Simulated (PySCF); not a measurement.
An unknown is described by computed data only.

Formula: C5H8F2O.

| Item | Value |
| --- | --- |
| Polarisability | 62.7 au [PBE0/def2-SVPD] |
| UV, first state | lowest singlet excitation: 7.31 eV (170 nm, f = 0.002) [TDDFT PBE0/def2-SVPD] |
| NMR, other nuclei | isotropic shieldings of nuclei other than C and H, by class: 289 (1 O), 290 (2 F) ppm [GIAO PBE0/pcSseg-1] |
| 1H NMR | chemical shifts (computed TMS as zero) by class: 3.94 (4 H), 1.90 (4 H) ppm [GIAO PBE0/pcSseg-1] |
| Triplet | lowest triplet excitation (Tamm–Dancoff): 7.15 eV [TDA PBE0/def2-SVPD] |
| UV, strongest line | among the 6 lowest singlet transitions: S2 at 8.00 eV (155 nm, f = 0.066) [TDDFT PBE0/def2-SVPD] |
| 13C NMR | chemical shifts (computed TMS as zero) by class: 126.8 (1 C), 68.7 (2 C), 39.7 (2 C) ppm [GIAO PBE0/pcSseg-1] |
| Dipole | 1.19 D [PBE0/def2-SVPD] |
| Rotational structure | rotational constants A, B, C: 3.412, 1.762, 1.542 GHz [GFN2-xTB] |

The electronic properties come from PySCF, for the isolated species, density fitting. Levels stand in brackets. The structure is a single GFN2-xTB conformer in the gas phase; no vibrational or solvent corrections. NMR classes are plain means over equivalent atoms (diastereotopic ones count apart unless rotation or inversion swaps them), as if these changed places fast.

Problem. Propose a structure and show how it fits.

Solution. Numbering: `[F:1][C:2]1([F:3])[CH2:4][CH2:5][O:6][CH2:7][CH2:8]1`. Its formula, C5H8F2O, gives 1 degree of unsaturation: 1 ring and 0 π bonds in the structure found. 5 carbons fall into 3 classes; from least to most shielded: CF2 carbon [C2] (126.8 ppm), ring sp3 carbon bound to oxygen [C5/C7] (68.7 ppm, 2 C), ring CH2 carbon [C4/C8] (39.7 ppm, 2 C). Hydrogen classes from least to most shielded: 4 H on 2 like atoms (sp3 carbon bound to oxygen), C5/C7 (3.94 ppm), 4 H on 2 ring CH2 carbons, C4/C8 (1.90 ppm). The other shieldings belong to: 289 ppm, cyclic ether oxygen [O6]; 290 ppm, fluorine of a CF2 group [F1/F3]. The optimised geometry has point group Cs and is an asymmetric top. Structure: `FC1(F)CCOCC1`. Computed isomers that give other values at the same levels: `FCO[C@@H]1CC[C@H]1F` (13C chemical shifts (computed TMS as zero) by class: 103.9 (1 C), 96.9 (1 C), 78.9 (1 C), 23.1 (1 C), 19.9 (1 C) ppm); `C=C[C@H](CF)OCF` (13C chemical shifts (computed TMS as zero) by class: 144.9 (1 C), 125.7 (1 C), 109.2 (1 C), 90.4 (1 C), 86.5 (1 C) ppm); `FC(F)OC1CCC1` (13C chemical shifts (computed TMS as zero) by class: 125.6 (1 C), 75.1 (1 C), 31.2 (2 C), 13.4 (1 C) ppm). The assignments are read from this structure; whether some other isomer fits the data as well wasn't checked.

Wall-clock times with 16 atoms in the input: PBE0/pcSseg-1 NMR shielding (4 runs), 38 to 54 s each; TDDFT PBE0/def2-SVPD, 85 s. They ran on one thread of Arm Neoverse N1. This isn't a like-for-like benchmark. The hosts were shared, so the times are rough.
